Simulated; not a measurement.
Computed with an electronic-structure code.

A structure relaxed at PBE0-D4/def2-TZVP, charge 0, multiplicity 1:

Cartesian coordinates in Å:
```
B -0.783 0.755 0.921
Se -1.126 -0.448 -0.507
C 0.748 -0.793 -0.967
O 1.088 -1.516 -1.840
H -1.710 1.221 1.502
H 0.351 1.009 1.196
H 1.432 -0.226 -0.306
```

**Question.** Give its formula and SMILES.

**Answer.** CH3BOSe, `B[Se]C=O`.

**Question.** Point group (tolerance 0.08 Å, 0.16 Å for H)?

**Answer.** Cs.

**Question.** Summarise the bond lengths by kind.

**Answer.** 1 × B–Se 1.899 Å; 2 × B–H 1.189 to 1.194 Å; 1 × C–Se 1.960 Å; 1 × C–O 1.184 Å; 1 × C–H 1.107 Å.

Wall time of a run on this molecule: PBE0-D4/def2-TZVP vibrational analysis, 2.1 min. It ran on 2 threads of Arm Neoverse V1. Shared host; development build.
